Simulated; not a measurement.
Cm86+, configuration [Ne].

Calculated with a radial shooting solver on a logarithmic mesh with Libxc functionals: scalar-relativistic Kohn-Sham, PBE, spin-unpolarised, spherical densities, point nucleus.

Energy parts (hartree):
part                       energy
total                 -20013.3326
kinetic                25707.4785
electron-nucleus      -46652.6701
Hartree                 1126.1463
exchange-correlation    -194.2873

Orbitals (lengths in bohr, moments of r in powers of bohr; r(90%) holds 90 % of the orbital's charge):
orbital  occ.  eigenvalue (hartree)  r(90%)      <r>
1s          2             -5078.949  0.0238  0.01276
2s          2             -1221.187  0.0827  0.05295
2p          6             -1057.184  0.0812  0.04976

The highest occupied level is 2p at -28767 eV. Summed over all electrons, <r^2> = 0.02530 bohr^2, which gives a Langevin (diamagnetic) susceptibility term of -0.02 x 10^-6 cm^3/mol.

The calculation behind this took 0.06 s on one thread (processor not recorded).
